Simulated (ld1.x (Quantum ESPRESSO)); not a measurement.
## Ra, PAW: configuration errors across variants

```
Element                 : Ra
Generator               : ld1.x (Quantum ESPRESSO) 7.5
Type                    : PAW
Functional              : LDA (PZ)
Relativity              : fully relativistic
Frozen core             : [Xe] 4f14 5d10
Valence charge          : 10
Reference configuration : 6s2 6p6 6d0 7s2 7p0
Partial waves           : 6s (bound): rcut 2.45, rcutus 3.20 bohr; 7s (bound): rcut 2.45, rcutus 3.20 bohr; 6p (bound): rcut 2.70, rcutus 3.15 bohr; 7p (bound, empty): rcut 2.70, rcutus 3.15 bohr; 6d (bound, empty): rcut 3.65, rcutus 4.70 bohr; 6d channel at 4.35 Ry: rcut 3.65, rcutus 4.70 bohr
Local potential         : all-electron potential smoothed inside 2.75 bohr (lloc = -1)
Core correction         : Bessel-smoothed model core inside 1.40 bohr
Augmentation charge     : BESSEL, radius 2.75 bohr
```

Open shells are filled in proportion to 2j + 1 (rel_dist='average').

All-electron excitation energies from the reference (eV): (1) 6s2 6p6 6d0 7s1 7p0 5.640; (2) 6s2 6p6 6d0 7s0 7p0 15.980; (3) 6s2 6p6 6d0 7s1.5 7p0 2.253; (4) 6s2 6p6 6d0 7s1 7p1 2.399; (5) 6s2 6p6 6d1 7s0 7p0 7.321; (6) 6s2 6p6 6d0 7s0 7p1 8.757; (7) 6s2 6p6 6d1 7s1 7p0 2.006.

Errors AE − PS in meV (a dash: test not solved or not reliable):

```tsv
change	(1)	(2)	(3)	(4)	(5)	(6)	(7)	bound ghosts
base	+4.1	+18	+0.6	+8.1	-20	+19	+6.1	not determined
wave 6d channel at 4.35 Ry: rcut 3.65, rcutus 4.70 bohr becomes 6d channel at -0.18 Ry: rcut 3.65, rcutus 4.70 bohr	+4.1	+18	+0.6	+8.1	+20	+19	+11	not determined
wave 6d channel at 4.35 Ry: rcut 3.65, rcutus 4.70 bohr becomes 6d channel at -0.12 Ry: rcut 3.65, rcutus 4.70 bohr	+4.1	+18	+0.6	+8.1	+20	+19	+11	not determined
wave 6d channel at 4.35 Ry: rcut 3.65, rcutus 4.70 bohr becomes 6d channel at 0.01 Ry: rcut 3.65, rcutus 4.70 bohr	+4.1	+18	+0.6	+8.1	+20	+19	+11	not determined
wave 6d channel at 4.35 Ry: rcut 3.65, rcutus 4.70 bohr becomes 6d channel at 0.56 Ry: rcut 3.65, rcutus 4.70 bohr	+4.1	+18	+0.6	+8.1	+23	+19	+12	not determined
wave 6d channel at 4.35 Ry: rcut 3.65, rcutus 4.70 bohr becomes 6d channel at 1.3 Ry: rcut 3.65, rcutus 4.70 bohr	+4.1	+18	+0.6	+8.1	+20	+19	+11	not determined
wave 6d channel at 4.35 Ry: rcut 3.65, rcutus 4.70 bohr becomes 6d channel at 2.12 Ry: rcut 3.65, rcutus 4.70 bohr	+4.1	+18	+0.6	+8.1	+19	+19	+11	not determined
wave 6d channel at 4.35 Ry: rcut 3.65, rcutus 4.70 bohr becomes 6d channel at 3.61 Ry: rcut 3.65, rcutus 4.70 bohr	+4.1	+18	+0.6	+8.1	–	–	–	not determined
wave 6d channel at 4.35 Ry: rcut 3.65, rcutus 4.70 bohr becomes 6d channel at 5.97 Ry: rcut 3.65, rcutus 4.70 bohr	+4.1	+18	+0.6	+8.1	+7.9	+19	+9.0	not determined
```

(1) Give the same row for: wave 6d channel at 4.35 Ry: rcut 3.65, rcutus 4.70 bohr becomes 6d channel at 0.3 Ry: rcut 3.65, rcutus 4.70 bohr.

Answers

(1) +4.1, +18, +0.6, +8.1, +20, +19, +11; bound ghosts: not determined.

Cost: 10 timed runs behind this needed 2.9 to 3.4 s of wall time each (median 3.3 s), on one thread (processor not recorded).
